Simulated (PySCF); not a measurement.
Constitutional and geometric isomers with formula C2H5NSi. Gas-phase values, no solvent. One relaxed conformer stands for each flexible species; it need not be the lowest. Strings in code marks are SMILES.

Computed with PySCF with PBE-D3(BJ)/def2-TZVP // B3LYP-D3(BJ)/def2-TZVP. All candidates: neutral, multiplicity 1. Excitations are Tamm–Dancoff values on a coarser integration grid. The basis has no diffuse functions, so Rydberg states are missing or too high.

```json
{
 "HOMO": "-7.66 eV",
 "S1 excitation (TDA)": "7.00 eV",
 "T1 excitation (TDA)": "6.28 eV"
}
```

Say which member has these values.
A. `N#CC[SiH3]`
B. `C=CN=[SiH2]` (C–C–N–Si torsion 55°)
C. `C=NC=[SiH2]` (C–N–C–Si torsion 180°)
D. `CN=C=[SiH2]`

A, `N#CC[SiH3]`. The others give `CN=C=[SiH2]`: -4.63 eV, 3.06 eV, 2.72 eV; `C=CN=[SiH2]` (C–C–N–Si torsion 55°): -5.12 eV, 2.71 eV, 2.07 eV; `C=NC=[SiH2]` (C–N–C–Si torsion 180°): -5.40 eV, 3.22 eV, 2.03 eV
